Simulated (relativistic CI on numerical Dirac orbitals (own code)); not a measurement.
Es2+ (5f11) in a crystal field

Calculated by Dirac-Coulomb-Breit CI, separate exchange-only KLI orbitals for each configuration, model QED (radiative potential, 1s self-energy scaled to tabulated hydrogen-like ionisation energies), one configuration in a parametric crystal field, unscaled Slater integrals (own radial code). With so little scaling, terms lie 10 to 35 % too far apart, which can change the order of excited levels.

Field parameters in Wybourne normalisation; cubic f-shell fields have B⁴₄ = √(5/14) B⁴₀ and B⁶₄ = −√(7/2) B⁶₀. The field is a parameter set, without covalency.

S is read from ⟨S²⟩ = S(S + 1).

Powder χT (cm³ K mol⁻¹) by Van Vleck's formula, with temperature-independent terms:

| Field | 2 K | 5 K | 10 K | 20 K | 50 K | 100 K | 200 K | 300 K |
| --- | --- | --- | --- | --- | --- | --- | --- | --- |
| C2v, B20 = -920, B22 = 90, B40 = 1180, B42 = -240, B44 = 900, B60 = 570, B62 = 80, B64 = 810, B66 = -290 cm⁻¹ | 5.84 | 6.07 | 6.46 | 7.2 | 8.64 | 9.71 | 10.6 | 10.9 |
| D3d, B20 = 380, B40 = -1290, B43 = -2300, B60 = -640, B63 = -840, B66 = 980 cm⁻¹ | 5.58 | 6.35 | 7.16 | 7.74 | 8.39 | 9.2 | 10.2 | 10.6 |
| D4h, B20 = 3280, B40 = 1270, B44 = -2070, B60 = -800, B64 = 1290 cm⁻¹ | 5.43 | 5.66 | 6.05 | 6.82 | 8.47 | 9.46 | 10.2 | 10.6 |
| Oh, B40 = 1670, B60 = 1010 cm⁻¹ | 4.39 | 4.5 | 4.69 | 5.07 | 6.2 | 7.83 | 9.59 | 10.3 |
| Oh, B40 = -3300, B60 = 310 cm⁻¹ | 3.65 | 4.14 | 4.97 | 6.56 | 9.21 | 10.2 | 10.7 | 10.9 |
| Oh, B40 = -860, B60 = 460 cm⁻¹ | 4.5 | 4.83 | 5.36 | 6.43 | 8.77 | 10 | 10.8 | 11 |

Question: For D3d, B20 = 380, B40 = -1290, B43 = -2300, B60 = -640, B63 = -840, B66 = 980 cm⁻¹: what effective moment follows at 300 K?

Answer: μ_eff = √(8χT) = 9.23 μB. The LS value g√(J(J + 1)) of the free ion's 4I°_15/2 level is 9.58 μB.
